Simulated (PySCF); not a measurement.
Predicted microwave data (PBE0/pcSseg-1 in PySCF (dipole) on a GFN2-xTB geometry, gas phase) for one isomer of C5H12Si:

| Property | Result |
| --- | --- |
| Rotational constants | A = 7251, B = 1511, C = 1430 MHz |
| Dipole components | \|μa\| = 0.70 D, \|μb\| = 0.00 D, \|μc\| = 0.22 D |
| Inertial defect | -50.69 u·Å² |
| κ | -0.97 |

Question: Which structure is it? (One computed conformer of each.)
A. `[CH2:1]=[CH:2][CH2:3][SiH2:4][CH2:5][CH3:6]` with C1–C2–C3–Si4 108°, C2–C3–Si4–C5 -58°, C3–Si4–C5–C6 -61°
B. `[CH3:1][CH2:2][CH:3]1[CH2:4][SiH2:5][CH2:6]1` with C1–C2–C3–C4 177°, C2–C3–C4–Si5 135°, C3–C4–Si5–C6 -10°, C4–Si5–C6–C3 10°, C2–C3–C6–Si5 -134°
C. `[CH3:1][C@H:2]1[CH2:3][C@H:4]([SiH3:5])[CH2:6]1` with C1–C2–C3–C4 133°, C2–C3–C4–Si5 104°, C3–C4–C6–C2 12°, C1–C2–C6–C4 -133°

Answer: C. It is C[C@H]1C[C@H]([SiH3])C1, a near-prolate asymmetric top, point group Cs. The candidates at the same level (rigid rotor, commonest isotopes):

```json
{"SMILES": "CCC1C[SiH2]C1", "A (MHz)": "6909", "B (MHz)": "1586", "C (MHz)": "1400", "μa (D)": "0.26", "μb (D)": "0.06", "μc (D)": "0.01", "Δ (u·Å²)": "-30.81", "point group": "C1", "rotor": "near-prolate asymmetric top"}
{"SMILES": "C[C@H]1C[C@H]([SiH3])C1", "A (MHz)": "7251", "B (MHz)": "1511", "C (MHz)": "1430", "μa (D)": "0.70", "μb (D)": "0.00", "μc (D)": "0.22", "Δ (u·Å²)": "-50.69", "point group": "Cs", "rotor": "near-prolate asymmetric top"}
{"SMILES": "C=CC[SiH2]CC", "A (MHz)": "3444", "B (MHz)": "1899", "C (MHz)": "1427", "μa (D)": "0.16", "μb (D)": "0.22", "μc (D)": "0.04", "Δ (u·Å²)": "-58.76", "point group": "C1", "rotor": "asymmetric top"}
```

`CCC1C[SiH2]C1` has B 5 % too high; `C=CC[SiH2]CC` has A 53 % too low. In the right answer the mirror of this Cs structure is the ac plane, so μb vanishes by symmetry. No structure here is proved a minimum.

Time and hardware: 3 timed runs behind this (PBE0/pcSseg-1 NMR shielding; inputs of 18 atoms) took 22 to 38 s of wall time each, on one thread of Arm Neoverse N1 (where recorded). Some hosts were shared, so the times are rough.
